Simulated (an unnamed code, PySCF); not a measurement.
ReO3(CN) in two programs

ReO3(CN) (singlet), relaxed with PySCF 2.14.0, RKS PBE0, Re def2-SVP with ECP60, O def2-SVP, C def2-SVP, N def2-SVP; non-relativistic Hamiltonian with scalar-relativistic core potentials where named; density fitting; no spin-orbit coupling:

```xyz
6

Re    0.0979   -0.0979    0.0979
O     1.0552    0.9146    1.0552
O    -0.9146   -1.0552    1.0552
O     1.0552   -1.0552   -0.9146
C    -1.0854    1.0854   -1.0854
N    -1.7564    1.7564   -1.7564
```

There the HOMO–LUMO gap is 6.39 eV. 

The same geometry by the unnamed code (PBE, PAW, a periodic box with 9 Å of vacuum):

```csv
spin-orbit coupling,gap (eV),largest force component (eV/Å)
without,3.91,0.69
```

Question: What does the run with spin-orbit coupling give?

Answer: gap (eV): 3.78, largest force component (eV/Å): 0.67. It took 92 s on 2 threads of AMD EPYC (Zen 3) (shared host), peak memory 2.1 GiB.

The spin-orbit runs use fully relativistic datasets of their own, so changes of a few hundredths of an eV needn't come from the coupling.

The two programs differ in functional, so their gaps don't test each other.
